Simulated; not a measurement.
Values are calculated unless marked as measured or tabulated.
Excited configurations of Ra I: one electron is placed in a higher orbital outside [Rn] 7s1. The ground configuration is [Rn] 7s2. Level of theory: scalar-relativistic Kohn-Sham, PBE, spin-polarised, spherical densities, finite nucleus; open shells are filled with parallel spins first (spin-orbit coupling, left out, can overturn this in heavy ions); Fermi nuclear charge, rms radius 5.7211 fm (a radial shooting solver on a logarithmic mesh with Libxc functionals). Excitation = E - E(ground); binding = E(ion) - E, where the ion is the core of charge +1; n* = 1/sqrt(2 binding) in atomic units, and the quantum defect is n - n*.

\begin{tabular}{lrrrrrr}
outer orbital & excitation (eV) & binding (eV) & n* & quantum defect & eigenvalue (eV) & <r> (bohr) \\ \hline
5f & 4.215 & 1.075 & 3.558 & 1.442 & -0.408 & 14.12 \\
6d & 1.556 & 3.734 & 1.909 & 4.091 & -1.376 & 4.412 \\
7p & 1.961 & 3.329 & 2.022 & 4.978 & -1.830 & 6.340 \\
7d & 3.813 & 1.477 & 3.036 & 3.964 & -0.779 & 12.31 \\
\end{tabular}

The Delta-SCF ionisation energy is 5.290 eV (NIST Atomic Spectra Database: 5.278 eV, measured). Self-interaction in the functional shifts the binding energies and quantum defects, so they are the method's values and not measured ones.

Time and hardware: 6 timed runs behind this needed 0.41 to 1.1 s of wall time each (median 0.43 s), on one thread (processor not recorded).
